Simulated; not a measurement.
Here is a job for the program.
Input:
```yaml
crystal:
  periodic: [false, false, false]
  atoms:
    - {symbol: B, position_ang: [-0.63530624, 0.09060175, -0.26285208]}
    - {symbol: F, position_ang: [-1.72139616, -0.65123299, -0.32083313]}
    - {symbol: Cl, position_ang: [-0.66908730, 2.28261858, -1.23144089]}
    - {symbol: Br, position_ang: [0.85370004, -0.64998540, 0.58376227]}
basis:
  gaussian:
    orbitals: STO-3G
magnetization: {spin_polarized: false}
correlation: {method: sc_nevpt2, electrons: all, active_space: {window: {electrons: 4, orbitals: 3}}}
```

**Question.** What total energy does SC-NEVPT2/STO-3G, CASSCF(4,3) run with an electronic-structure code give?

**Answer.** -3121.8076 Eh

**Question.** Estimate the number of basis functions that SC-NEVPT2/STO-3G, CASSCF(4,3) returns for this input.

**Answer.** 37
